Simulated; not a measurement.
All-electron atom: Fm22+ in [Kr] 4d10 4f14 5s2 5p5.5 5d10 5f0.5 (fractional occupations, a model configuration).

Calculated with a radial shooting solver on a logarithmic mesh with Libxc functionals: scalar-relativistic Kohn-Sham, LDA (Slater exchange, Perdew-Wang correlation), spin-unpolarised, spherical densities, point nucleus.

Energy parts (eV):
part                       energy
total                  -940152.03
kinetic                1156034.91
electron-nucleus      -2385758.52
Hartree                 303529.82
exchange-correlation    -13958.26

Orbitals (lengths in bohr, moments of r in powers of bohr):
orbital	occ.	eigenvalue (eV)	<r>	<r^2>	<r^4>
1s	2	-143412.5	0.01197	0.0002040	1.230e-07
2s	2	-28131.74	0.05023	0.003016	0.00001613
2p	6	-22661.00	0.04812	0.002846	0.00001626
3s	2	-7672.074	0.1300	0.01938	0.0005677
3p	6	-6184.106	0.1364	0.02161	0.0007305
3d	10	-5068.699	0.1246	0.01814	0.0005709
4s	2	-2418.107	0.2786	0.08757	0.01092
4p	6	-1932.922	0.3040	0.1049	0.01592
4d	10	-1507.539	0.3136	0.1129	0.01935
4f	14	-1078.885	0.3020	0.1056	0.01907
5s	2	-929.8500	0.5536	0.3418	0.1605
5p	5.5	-766.5371	0.6179	0.4269	0.2519
5d	10	-610.3581	0.6827	0.5240	0.3869
5f	0.5	-456.0636	0.7671	0.6676	0.6518
6s	0	-472.3650	0.9972	1.102	1.611
6p	0	-408.3193	1.105	1.356	2.447
6d	0	-342.3641	1.229	1.686	3.812
6f	0	-275.4839	1.392	2.186	6.533

The highest occupied level is 5f at -456.06 eV. The configuration is held as typed, so some empty levels lie below it. The density falls to 0.001 e/bohr^3 at r = 1.68 bohr.

Time and hardware: the calculation behind this took 0.16 s of wall time on one thread (processor not recorded).
